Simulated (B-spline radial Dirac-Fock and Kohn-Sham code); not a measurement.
**Subshell photoionisation cross sections of Fm⁷⁺ against photon energy**

System: Fm⁷⁺, [Rn] 5f7.

These are calculated numbers from a B-spline atomic structure program; the model is the independent-particle Dirac-Slater model, thresholds from Dirac-Fock. Values are in kb per electron; a dash marks an energy below the computed threshold.

```csv
hν (eV),1s,3p3/2,4p1/2,4d5/2,5p3/2
1390,–,–,–,48.7,11.3
5010,–,–,3.58,4.81,1.29
6970,–,9.27,2.28,2.09,0.675
9510,–,5.05,1.37,0.886,0.353
10400,–,4.19,1.17,0.684,0.291
14200,–,2.11,0.663,0.269,0.145
19000,–,1.07,0.372,0.107,0.0729
22100,–,0.736,0.271,0.0651,0.0503
23800,–,0.611,0.231,0.0509,0.0418
25300,–,0.522,0.203,0.0414,0.0358
36000,–,0.206,0.0917,0.0122,0.0143
52900,–,0.0711,0.0366,0.00308,0.00500
```

At 52900 eV the multipoles beyond E1 give 15.3 % of 3p3/2, 10.1 % of 4p1/2, 33.2 % of 4d5/2, 15.2 % of 5p3/2.

Run: 8.9 s of CPU time on 1 thread of Neoverse-N1 (shared host), peak memory 0.40 GiB.
